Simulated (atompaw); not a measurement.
## How hard is this Hf (Z = 72) PAW (atompaw) potential?

| Item | Value |
| --- | --- |
| Element | Hf (Z = 72) |
| Generator | atompaw 4.2.0.5 |
| Type | PAW |
| Functional | PBE |
| Relativity | scalar-relativistic |
| Frozen core | [Kr] 4d10 4f14 |
| Valence charge | 12 |
| Reference configuration | 5s2 5p6 5d2 6s2 6p0 |
| Partial waves | 5s (bound); 6s (bound); 5p (bound); 6p (bound, empty); 5d (bound); 5d channel at 0.35 Ry |
| Local potential | ultrasoft scheme with l = 3 at 0.5 Ry, radius 2.70 bohr |
| Core correction | smooth core density matched at 1.65 bohr |
| Augmentation charge | besselshape compensation charge, radius 2.80 bohr; PAW radius 3.00 bohr; waves and projectors: bloechl |

The pseudo-atom Hamiltonian at the reference potential is diagonalised in spherical Bessel functions j_l(qr) that vanish at 20 bohr, with q² up to the cutoff. All-electron valence levels (Ry): 5s -4.9256, 6s -0.3755, 5p -2.6146, 6p -0.1026, 5d -0.1976.

Problem. How do the lowest levels (Ry) of each channel move with the cutoff, and are there ghosts?

Solution.

```json
{"cutoff (Ry)": "8", "s #1": "-4.8276", "s #2": "-0.3513", "p #1": "-2.4781", "p #2": "-0.0746", "p #3": "0.0533", "d #1": "-0.1549", "f #1": "0.1026", "f #2": "0.2176", "Σ f·Δε (mRy)": "1149.0"}
{"cutoff (Ry)": "10", "s #1": "-4.8847", "s #2": "-0.3660", "p #1": "-2.5452", "p #2": "-0.0846", "p #3": "0.0502", "d #1": "-0.1781", "f #1": "0.1026", "f #2": "0.2176", "Σ f·Δε (mRy)": "556.6"}
{"cutoff (Ry)": "12", "s #1": "-4.9103", "s #2": "-0.3724", "p #1": "-2.5830", "p #2": "-0.0928", "p #3": "0.0479", "d #1": "-0.1899", "f #1": "0.1026", "f #2": "0.2176", "Σ f·Δε (mRy)": "241.8"}
{"cutoff (Ry)": "15", "s #1": "-4.9204", "s #2": "-0.3747", "p #1": "-2.6069", "p #2": "-0.0999", "p #3": "0.0461", "d #1": "-0.1950", "f #1": "0.1026", "f #2": "0.2176", "Σ f·Δε (mRy)": "63.7"}
{"cutoff (Ry)": "21", "s #1": "-4.9253", "s #2": "-0.3754", "p #1": "-2.6138", "p #2": "-0.1023", "p #3": "0.0455", "d #1": "-0.1975", "f #1": "0.1026", "f #2": "0.2176", "Σ f·Δε (mRy)": "5.9"}
{"cutoff (Ry)": "25", "s #1": "-4.9255", "s #2": "-0.3755", "p #1": "-2.6145", "p #2": "-0.1026", "p #3": "0.0455", "d #1": "-0.1976", "f #1": "0.1026", "f #2": "0.2176", "Σ f·Δε (mRy)": "1.0"}
{"cutoff (Ry)": "30", "s #1": "-4.9256", "s #2": "-0.3755", "p #1": "-2.6146", "p #2": "-0.1026", "p #3": "0.0454", "d #1": "-0.1976", "f #1": "0.1026", "f #2": "0.2176", "Σ f·Δε (mRy)": "0.1"}
{"cutoff (Ry)": "35", "s #1": "-4.9256", "s #2": "-0.3755", "p #1": "-2.6146", "p #2": "-0.1026", "p #3": "0.0454", "d #1": "-0.1976", "f #1": "0.1026", "f #2": "0.2176", "Σ f·Δε (mRy)": "0.0"}
{"cutoff (Ry)": "400", "s #1": "-4.9256", "s #2": "-0.3755", "p #1": "-2.6146", "p #2": "-0.1026", "p #3": "0.0454", "d #1": "-0.1976", "f #1": "0.1026", "f #2": "0.2176", "Σ f·Δε (mRy)": "0.0"}
```

Result: no extra level below or beside the all-electron valence levels (s, p, d, f tested); 10 mRy is reached at 21 Ry and 1 mRy at 25 Ry.

Cost: the atompaw run behind this took 23 s of wall time on one thread (processor not recorded).
